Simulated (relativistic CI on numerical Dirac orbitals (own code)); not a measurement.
# Sensitivity of the levels of Cn⁶⁹⁺ to α and to the nuclear radius

These numbers are calculated, not measured: Dirac-Coulomb-Breit CI, orbitals from a KLI potential per configuration, derivatives by finite differences, unscaled Slater integrals, QED left out (own radial code, finite nucleus).

Configuration list (outside the closed core [Ar] 3d10): 4s2.4p6.4d7, 4s2.4p6.4d6.4f, 4s2.4p5.4d8, 4s2.4p4.4d9, 4s.4p6.4d8, 4s2.4p6.4d6.5s, 4p6.4d9, 4s.4p5.4d9. Levels of other configurations are missing.

With x = (α/α₀)² − 1 an excitation energy changes as ω = ω₀ + qx; K = 2q/ω₀ is the relative enhancement. Terms are leading LS components, so labels can repeat. The field-shift factor is F = δν/δ⟨r²⟩ for the transition from the lowest level.

Lowest level 4s2.4p6.4d7 4F_9/2.

| Level | ω₀ (cm⁻¹) | q (cm⁻¹) | K | F (GHz/fm²) |
| --- | --- | --- | --- | --- |
| 4s2.4p6.4d7 2P_3/2 | 69571 | 6731 | 0.194 | -5.68 |
| 4s2.4p6.4d7 2D_5/2 | 117568 | 10580 | 0.18 | 4.65 |
| 4s2.4p6.4d7 4F_7/2 | 1216667 | 1.304e+06 | 2.14 | 378 |
| 4s2.4p6.4d7 4F_9/2 | 1254896 | 1.298e+06 | 2.07 | 380 |
| 4s2.4p6.4d7 4P_3/2 | 1271763 | 1.308e+06 | 2.06 | 381 |
| 4s2.4p6.4d7 4P_5/2 | 1288081 | 1.31e+06 | 2.03 | 380 |
| 4s2.4p6.4d7 2P_1/2 | 1290745 | 1.307e+06 | 2.03 | 370 |
| 4s2.4p6.4d7 2H_11/2 | 1307378 | 1.295e+06 | 1.98 | 386 |
| 4s2.4p6.4d7 2F_7/2 | 1348471 | 1.305e+06 | 1.94 | 383 |
| 4s2.4p6.4d7 2F_5/2 | 1362924 | 1.303e+06 | 1.91 | 383 |
| 4s2.4p6.4d7 2D_3/2 | 1471203 | 1.31e+06 | 1.78 | 390 |
| 4s2.4p6.4d7 4F_5/2 | 2472663 | 2.607e+06 | 2.11 | 756 |
| 4s2.4p6.4d7 4P_3/2 | 2497934 | 2.611e+06 | 2.09 | 752 |

At this charge energies of transitions that change n are usually good to better than 1 %, and those within a shell (Δn = 0) to a few per cent.
